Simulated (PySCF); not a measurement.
C₃H₁₂AsGa, triplet, at a GFN2-xTB geometry (such geometries of metal compounds can be far from the true shape) (a higher spin typed on purpose: for a closed-shell molecule this is an excited state). Base run: DF-HF/3-21G run with PySCF.

PySCF was given this input:
```python
from pyscf import gto, scf

mol = gto.Mole()
mol.atom = '''
    Ga   -1.59714046    0.78702827    1.27620360
    C    -0.25483891    2.15322176    0.01161115
    H     0.54724974    1.53517534   -0.37872784
    H     0.09425280    2.82636247    0.78914382
    H    -0.79901841    2.67479020   -0.76498864
    C    -0.22393142   -0.51295336    2.27381462
    H     0.35593753    0.02209191    3.02732323
    H     0.45787069   -0.89052330    1.50556406
    H    -0.71730179   -1.35788278    2.75596210
    C    -1.87382312   -0.11510566   -0.81147471
    H    -2.41719229    0.55008284   -1.47113876
    H    -2.46106315   -0.98871968   -0.54259711
    H    -0.90060500   -0.39122876   -1.20574420
    As    1.92843545   -1.00245299   -1.38713552
    H     1.51181508   -0.54222863   -2.74948821
    H     1.17521212   -2.27433470   -1.60764093
    H     3.14138739   -1.63148930   -1.98821326
'''
mol.basis = '3-21g'
mol.spin = 2
mol.verbose = 4
mol.build()

mf = scf.UHF(mol)
mf = mf.density_fit(auxbasis='def2-universal-jkfit')
mf.kernel()
```

The base run was repeated with changes; each row names its change, and settings that it needs were set with it.

| change | basis functions | E (Eh) | HOMO (eV) | dipole (D) |
|---|---|---|---|---|
| base | 95 | -4257.05298 | -7.06 | 1.89 |
| basis = ANO-RCC-VDZP; relativity = spin-free X2C (without mf = mf.density_fit(auxbasis='def2-universal-jkfit')) | 156 | -4321.77597 | -7.36 | 1.72 |
| basis = jorge-DZP-DKH; relativity = spin-free X2C (without mf = mf.density_fit(auxbasis='def2-universal-jkfit')) | 191 | -4321.50534 | -7.39 | 1.79 |
| basis = cc-pVDZ-DK; relativity = spin-free X2C (without mf = mf.density_fit(auxbasis='def2-universal-jkfit')) | 156 | -4321.54509 | -7.37 | 1.86 |
| basis = cc-pVDZ-DK; relativity = spin-free X2C; nucleus = Gaussian (with mol.nucmod = 'G'; without mf = mf.density_fit(auxbasis='def2-universal-jkfit')) | 156 | -4321.52195 | -7.37 | 1.86 |
| basis = jorge-DZP-DKH; relativity = none (without mf = mf.density_fit(auxbasis='def2-universal-jkfit')) | 191 | -4267.66689 | -7.37 | 1.87 |
| basis = ANO-RCC-VDZP; relativity = spin-free X2C; nucleus = Gaussian (with mol.nucmod = 'G'; without mf = mf.density_fit(auxbasis='def2-universal-jkfit')) | 156 | -4321.74934 | -7.36 | 1.72 |
| basis = jorge-DZP-DKH; relativity = spin-free X2C; nucleus = Gaussian (with mol.nucmod = 'G'; without mf = mf.density_fit(auxbasis='def2-universal-jkfit')) | 191 | -4321.48170 | -7.39 | 1.79 |
| basis = cc-pVDZ-DK; relativity = none (without mf = mf.density_fit(auxbasis='def2-universal-jkfit')) | 156 | -4253.69964 | -7.35 | 1.96 |
| basis = ANO-RCC-VDZP; relativity = none (without mf = mf.density_fit(auxbasis='def2-universal-jkfit')) | 156 | -4251.06434 | -7.37 | 1.82 |

Total energies compare only within one method and basis.

Open shells are given as the SCF converged; they aren't shown to be the lowest states, and a large step between rows can be another state.

Basis sets contracted for a relativistic Hamiltonian are a mismatch without it, so the rows without relativity aren't non-relativistic limits. No row has spin-orbit coupling; sets with core potentials leave out the core electrons.
